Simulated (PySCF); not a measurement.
Si(H)2(Br)(OMe) (CH5BrOSi), SMILES CO[SiH2]Br. Atoms are numbered in the order given.

```xyz
9

Si     0.3823    -0.2018     1.0693
Br     0.6807     0.2654    -1.0928
O     -1.1421    -0.7691     1.3321
C     -2.3308    -0.0716     1.0629
H      1.3165    -1.2830     1.4576
H      0.6268     1.0692     1.8080
H     -2.3793     0.8854     1.6131
H     -3.1792    -0.6948     1.3802
H     -2.4382     0.1416    -0.0147
```
Charge 0, spin multiplicity 1.

Geometry optimised at PBE0-D3(BJ)/def2-SVP. One conformer was computed; it need not be the lowest.

The numbers are results of PBE/def2-TZVP (PySCF), not measurements.

ESP charges are fitted to the potential on shells at 1.4 to 2.0 van der Waals radii. Atomic charges (e):

```csv
atom,Mulliken,ESP fit,IAO,meta-Löwdin
Si1,0.38,0.10,0.91,0.81
Br2,-0.22,-0.11,-0.27,-0.27
O3,-0.28,-0.15,-0.60,-0.57
C4,-0.22,-0.27,-0.22,-0.14
H5,-0.01,0.03,-0.11,-0.08
H6,-0.03,0.01,-0.14,-0.10
H7,0.12,0.13,0.13,0.11
H8,0.13,0.13,0.16,0.13
H9,0.13,0.12,0.14,0.11
```

Computed Mayer and Wiberg (Löwdin basis) orders of the bonds:
```
bond     Mayer  Wiberg
-------  -----  ------
Si1–Br2   1.15    1.78
Si1–O3    1.25    1.63
O3–C4     0.97    1.53
Si1–H5    0.93    0.94
Si1–H6    0.91    0.93
C4–H7     0.96    0.94
C4–H8     0.96    0.94
C4–H9     0.96    0.93
```
